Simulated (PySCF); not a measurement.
Computed magnetic data of one metal complex (SC-NEVPT2 in the d shell, PySCF, with spin-orbit coupling):

```json
{"T / K": "2", "χT / cm³ K mol⁻¹": "0.006", "μeff / μB": "0.23"}
{"T / K": "5", "χT / cm³ K mol⁻¹": "0.016", "μeff / μB": "0.35"}
{"T / K": "10", "χT / cm³ K mol⁻¹": "0.031", "μeff / μB": "0.50"}
{"T / K": "20", "χT / cm³ K mol⁻¹": "0.062", "μeff / μB": "0.70"}
{"T / K": "30", "χT / cm³ K mol⁻¹": "0.093", "μeff / μB": "0.86"}
{"T / K": "50", "χT / cm³ K mol⁻¹": "0.154", "μeff / μB": "1.11"}
{"T / K": "75", "χT / cm³ K mol⁻¹": "0.225", "μeff / μB": "1.34"}
{"T / K": "100", "χT / cm³ K mol⁻¹": "0.284", "μeff / μB": "1.51"}
{"T / K": "150", "χT / cm³ K mol⁻¹": "0.368", "μeff / μB": "1.72"}
{"T / K": "200", "χT / cm³ K mol⁻¹": "0.421", "μeff / μB": "1.83"}
{"T / K": "250", "χT / cm³ K mol⁻¹": "0.457", "μeff / μB": "1.91"}
{"T / K": "300", "χT / cm³ K mol⁻¹": "0.482", "μeff / μB": "1.96"}
```

Powder magnetisation at 2 K: 0.00 μB at 0.5 T, 0.01 μB at 1 T, 0.01 μB at 2 T, 0.02 μB at 3 T, 0.03 μB at 5 T, 0.04 μB at 7 T.

**Question.** Which of these complexes, all computed at model or optimised geometries, gave the data?
A. [CuCl5]3- (d9, square pyramidal)
B. [Cu(H2O)4]2+ (d9, square planar)
C. [CuBr4]2- (d9, distorted tetrahedral)
D. [Ti(CN)6]3- (d1, octahedral)

**Answer.** D. [Ti(CN)6]3- (d1, octahedral) has NEVPT2: 2S+1 = 2, 1.96 μB at 300 K, 0.50 μB at 10 K, 0.04 μB at 7 T. The others: [CuBr4]2- (d9, distorted tetrahedral) has NEVPT2: 2S+1 = 2, 2.15 μB at 300 K, 2.07 μB at 10 K, 1.18 μB at 7 T; [Cu(H2O)4]2+ (d9, square planar) has NEVPT2: 2S+1 = 2, 1.98 μB at 300 K, 1.93 μB at 10 K, 1.10 μB at 7 T; [CuCl5]3- (d9, square pyramidal) has NEVPT2: 2S+1 = 2, 2.08 μB at 300 K, 2.01 μB at 10 K, 1.15 μB at 7 T.

The d shell alone is too small an active space for [Ti(CN)6]3- (an active orbital has only 0.69 squared overlap with the free ion's shell): its levels, fitted parameters, g values and moments show what this model gives and aren't sound predictions.

The d shell alone is too small an active space for [CuBr4]2- (Cu(II) with such soft donors has much ligand-hole, Cu(I)-like character): its levels, fitted parameters, g values and moments show what this model gives and aren't sound predictions.

On [Ti(CN)6]3-: The ground state is orbitally degenerate in this regular structure, which would distort (Jahn–Teller), so its moment is that of the undistorted model.

Time and hardware: 4 timed runs behind this (inputs of 5 to 13 atoms) took 7.8 to 44 s of wall time each, on one thread of various Arm Neoverse and Intel Xeon processors. The hosts were shared with other jobs.
